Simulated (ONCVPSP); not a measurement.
Logarithmic derivatives: Np (Z = 93), ONCV

```
Element                 : Np (Z = 93)
Generator               : ONCVPSP 4.0.1
Type                    : optimised norm-conserving Vanderbilt (ONCV)
Functional              : revPBE
Relativity              : fully relativistic
Frozen core             : [Xe] 4f14 5d10
Valence charge          : 15
Reference configuration : 5f4 6s2 6p6 6d1 7s1 7p1
Partial waves           : 6s+7s: rc 2.25 bohr, ncon 3, nbas 6, qcut 5.1 1/bohr, 2 projectors; 6p+7p: rc 2.80 bohr, ncon 4, nbas 7, qcut 5.3 1/bohr, 2 projectors; 6d: rc 3.50 bohr, ncon 4, nbas 9, qcut 3.5 1/bohr, 2 projectors, debl 1.6 Ha; 5f: rc 1.75 bohr, ncon 5, nbas 9, qcut 8.6 1/bohr, 2 projectors, debl 3.5 Ha
Local potential         : polynomial inside 1.25 bohr (lpopt 5, dvloc0 1 Ha)
Core correction         : none
```

Open shells are filled in proportion to 2j + 1.

The phase is arctan(r·R′/R) of the radial function R(r), unwrapped; energies in Ha, scanned from -3 to 5 Ha. A pole is an energy at which the radial function vanishes at the test radius. The pseudo phase is shifted by a multiple of π to meet the all-electron one at the reference energy, and phase errors are pseudo minus all-electron; the curves can meet again beyond the range given. Levels narrower than the energy grid can be missing from the lists of poles. Where the grid stepped over a known ghost or core level, its pole and its step of π were put in at the level’s energy.

For each channel, where are the poles, and over which energies does the pseudopotential scatter like the atom?

```csv
channel,radius (bohr),reference energy (Ha),"poles, all-electron","poles, pseudo",unbroken range about the reference energy with phases within 0.05 rad,phase error 1 Ha above the reference energy (rad)
s,2.28,-0.19,"-1.61, 3.84","-1.61, 3.66",below 4.8,-0.004
p3/2,2.84,-0.06,"-0.65, 2.67","-0.65, -0.41, 2.67",-0.4 to 4.2,+0.004
p1/2,2.84,-0.08,"-1.10, 2.10","-1.10, 0.90, 2.17",below 0.8,-1.691
d5/2,3.55,-0.11,"0.14, 2.14","0.14, 2.14, 4.12",below 3.3,+0.003
d3/2,3.55,-0.13,"0.09, 2.05","0.09, 2.06",below 3.0,+0.008
f7/2,1.77,-0.19,0.50,0.50,the whole range,+0.000
f5/2,1.77,-0.22,0.43,0.43,the whole range,+0.000
```

Note: ghosts flagged at negative energy: s at -123.6 eV, p3/2 at -11.1 eV; GHOST(+) flagged for p1/2 at 25.0 eV, d5/2 at 109.8 eV, d5/2 at 115.0 eV, d3/2 at 373.0 eV. A true bound ghost makes a file unfit for plane-wave use.

Phases in the f7/2 channel:

| E (Ha) | all-electron | pseudo |
| --- | --- | --- |
| -2.98 | 1.259 | 1.259 |
| -2.76 | 1.240 | 1.240 |
| -2.54 | 1.218 | 1.218 |
| -2.32 | 1.191 | 1.191 |
| -2.10 | 1.157 | 1.157 |
| -1.88 | 1.114 | 1.114 |
| -1.66 | 1.054 | 1.054 |
| -1.44 | 0.969 | 0.969 |
| -1.22 | 0.836 | 0.836 |
| -1.00 | 0.606 | 0.606 |
| -0.78 | 0.185 | 0.185 |
| -0.56 | -0.438 | -0.438 |
| -0.34 | -0.946 | -0.946 |
| -0.12 | -1.232 | -1.232 |
| 0.10 | -1.397 | -1.397 |
| 0.32 | -1.504 | -1.504 |
| 0.54 | -1.582 | -1.582 |
| 0.76 | -1.646 | -1.645 |
| 0.98 | -1.702 | -1.702 |
| 1.20 | -1.756 | -1.756 |
| 1.42 | -1.812 | -1.812 |
| 1.64 | -1.875 | -1.875 |
| 1.86 | -1.951 | -1.950 |
| 2.08 | -2.048 | -2.047 |
| 2.30 | -2.181 | -2.181 |
| 2.52 | -2.376 | -2.376 |
| 2.74 | -2.669 | -2.669 |
| 2.96 | -3.074 | -3.073 |
| 3.18 | -3.502 | -3.502 |
| 3.40 | -3.836 | -3.836 |
| 3.62 | -4.059 | -4.059 |
| 3.84 | -4.207 | -4.207 |
| 4.06 | -4.309 | -4.308 |
| 4.28 | -4.382 | -4.382 |
| 4.50 | -4.438 | -4.438 |
| 4.72 | -4.482 | -4.481 |
| 4.94 | -4.517 | -4.517 |

The phases are scanned on a grid, which can step over a narrow ghost, so a range of agreement may be shorter than given.

Timing: the ONCVPSP run behind this took 15 s (wall time) on one thread (processor not recorded).
